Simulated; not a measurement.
Reactions of C2H6FGaO (`C[O][Ga]([CH3])[F]`).

Computed with an electronic-structure code on PBE0-D4/def2-TZVP structures; ΔE is electronic, products minus reactants. CBS: MP2 limit from def2 TZ/QZ plus the TZ coupled-cluster correction, frozen cores. This one scheme is used for every species, atoms too. DFT in def2-TZVPP. Open shells (•) are unrestricted, without spin–orbit coupling. Spin–orbit coupling would lower the free atoms: a little for C, F, O; clearly for Ga. Bonds to Ga, Se, Zn are less sure, by a few kJ/mol each and by 10 to 20 or more in all where they break to atoms, as the def2 sets lack core-valence functions. Scalar relativity is left out up to krypton. Each species was taken in one conformer, which may not be the lowest.

```tsv
reaction	PBE0-D4 (kJ/mol)	ωB97X-V (kJ/mol)	r2SCAN-D4 (kJ/mol)
`C[O][Ga]([CH3])[F]` + H₂Se → `[CH3][Ga]([F])[SeH]` + CH₃OH	-61	-50	-54
`C[O][Ga]([CH3])[F]` → `[CH3]`• + `C[O][Ga][F]`•	329	345	311
`C[O][Ga]([CH3])[F]` + H₂ → `C[O][GaH][CH3]` + H–F	69	78	81
`C[O][Ga]([CH3])[F]` → `C[CH2][Ga]([OH])[F]`	-46	-43	-44
`C[O][Ga]([CH3])[F]` + HCl → `C[O][Ga]([CH3])[Cl]` + H–F	-37	-27	-29
`C[O][Ga]([CH3])[F]` → `[CH3][GaH][F]` + `C=O`	169	164	168
`C[O][Ga]([CH3])[F]` → 2 C• + F• + Ga• + 6 H• + O•	4028	4050	4056
`C[O][Ga]([CH3])[F]` → `[CH3][GaH][O]CF`	118	120	122
`C[O][Ga]([CH3])[F]` + NH₃ → `C[O][Ga]([CH3])[NH2]` + H–F	51	57	59
`C[O][Ga]([CH3])[F]` + `[ZnH2]` → `[CH3][GaH][F]` + `C[O][ZnH]`	15	15	14
```

Give the CCSD(T)/CBS values in the same order. (Estimate.)

Computed: -54, 352, 72, -50, -36, 165, 4057, 129, 44, 13 kJ/mol.

Largest T1 diagnostic: 0.017, for `C[O][ZnH]`.

Wall-clock times of runs on species here (2 to 13 atoms): PBE0-D4/def2-TZVPP single point (19 runs), 0.05 to 10 s each on 2 to 4 threads, plus one NVIDIA H100 GPU for one of the runs; PBE0-D4/def2-TZVP vibrational analysis (18 runs), 0.15 s to 4.4 min each on 2 to 4 threads, plus one NVIDIA H100 GPU for 3 of the runs. They ran on various AMD EPYC and Arm Neoverse processors (where recorded). Some hosts and some GPUs were shared with other jobs. The program was a development build.
